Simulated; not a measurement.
Reactions of C3H11BSi, SMILES `BCC(C)[SiH3]`.

Gas-phase electronic energies from the program, PBE0-D4/def2-TZVP geometries. CCSD(T)/CBS is the MP2 limit (def2-TZVPP, def2-QZVPP) plus CCSD(T) − MP2 in def2-TZVPP, frozen cores. This one scheme is used for every species. Functionals use def2-TZVPP. For Br, Ge, Se outer-core shells are correlated without core-valence functions, which leaves a few kJ/mol of doubt a bond. Scalar relativity is left out up to krypton. One conformer a species, not always the lowest.

```json
{"reaction": "`BCC(C)[SiH3]` + `CNB(Cl)Cl` → `CN(C)B(Cl)Cl` + `BCC[SiH3]`", "ωB97X-V (kcal/mol)": "6.1", "MP2/CBS(def2) (kcal/mol)": "5.2", "HF/CBS(def2) (kcal/mol)": "7.3"}
{"reaction": "`BCC(C)[SiH3]` + `CC(N)=O` → `BNC(C)=O` + `CC(C)[SiH3]`", "ωB97X-V (kcal/mol)": "-27.6", "MP2/CBS(def2) (kcal/mol)": "-28.2", "HF/CBS(def2) (kcal/mol)": "-29.5"}
{"reaction": "`BCC(C)[SiH3]` + NH₃ → `BCC(C)N` + SiH₄", "ωB97X-V (kcal/mol)": "10.6", "MP2/CBS(def2) (kcal/mol)": "13.5", "HF/CBS(def2) (kcal/mol)": "8.1"}
{"reaction": "`BCC(C)[SiH3]` + `C=C[NH][GeH3]` → `B[N]([GeH3])C=C` + `CC(C)[SiH3]`", "ωB97X-V (kcal/mol)": "-33.9", "MP2/CBS(def2) (kcal/mol)": "-36.5", "HF/CBS(def2) (kcal/mol)": "-32.8"}
{"reaction": "`BCC(C)[SiH3]` + HBr → `CC([SiH3])Br` + `BC`", "ωB97X-V (kcal/mol)": "-0.2", "MP2/CBS(def2) (kcal/mol)": "-1.4", "HF/CBS(def2) (kcal/mol)": "-2.1"}
{"reaction": "`BCC(C)[SiH3]` + `N#CO` → `BCOC#N` + `CC[SiH3]`", "ωB97X-V (kcal/mol)": "6.3", "MP2/CBS(def2) (kcal/mol)": "9.6", "HF/CBS(def2) (kcal/mol)": "1.8"}
{"reaction": "`BCC(C)[SiH3]` + H₂O → `CC([SiH3])CO` + BH₃", "ωB97X-V (kcal/mol)": "19.6", "MP2/CBS(def2) (kcal/mol)": "23.4", "HF/CBS(def2) (kcal/mol)": "16.4"}
{"reaction": "`BCC(C)[SiH3]` + H₂S → `CC([SiH3])S` + `BC`", "ωB97X-V (kcal/mol)": "-0.5", "MP2/CBS(def2) (kcal/mol)": "-1.4", "HF/CBS(def2) (kcal/mol)": "-1.1"}
{"reaction": "`BCC(C)[SiH3]` + `F[SiH2][SeH]` → `B[Se][SiH2]F` + `CC(C)[SiH3]`", "ωB97X-V (kcal/mol)": "-19.3", "MP2/CBS(def2) (kcal/mol)": "-21.8", "HF/CBS(def2) (kcal/mol)": "-19.1"}
{"reaction": "`BCC(C)[SiH3]` + `[SiH3]CS` → `BCSC[SiH3]` + `CC[SiH3]`", "ωB97X-V (kcal/mol)": "-0.8", "MP2/CBS(def2) (kcal/mol)": "-0.9", "HF/CBS(def2) (kcal/mol)": "-1.7"}
```

Task: Give the CCSD(T)/CBS values in the same order. (Best estimate.)

Result: the program gave: 5.5, -28.5, 12.1, -36.1, -0.8, 8.1, 22.0, -0.6, -21.0, -0.6 kcal/mol.

Largest T1 diagnostic: 0.015, for `BNC(C)=O`.

Wall times of runs on species here (2 to 16 atoms): PBE0-D4/def2-TZVPP single point (27 runs), 0.2 to 9 s each on 2 to 4 threads, plus one NVIDIA H100 GPU for one of the runs; CCSD(T)/def2-QZVPP single point (8 runs), 1.4 to 18 s each on 2 threads, plus one NVIDIA H100 GPU for 2 of the runs; MP2/def2-QZVPP single point (19 runs), 9 to 44 s each on 2 to 4 threads, plus one NVIDIA H100 GPU for one of the runs; PBE0-D4/def2-TZVP vibrational analysis (20 runs), 0.8 s to 4.8 min each on 2 to 4 threads. They ran on various AMD EPYC, Arm Neoverse and Intel Xeon processors (where recorded). Some hosts and some GPUs were shared, so the times are rough. The program was a development build.
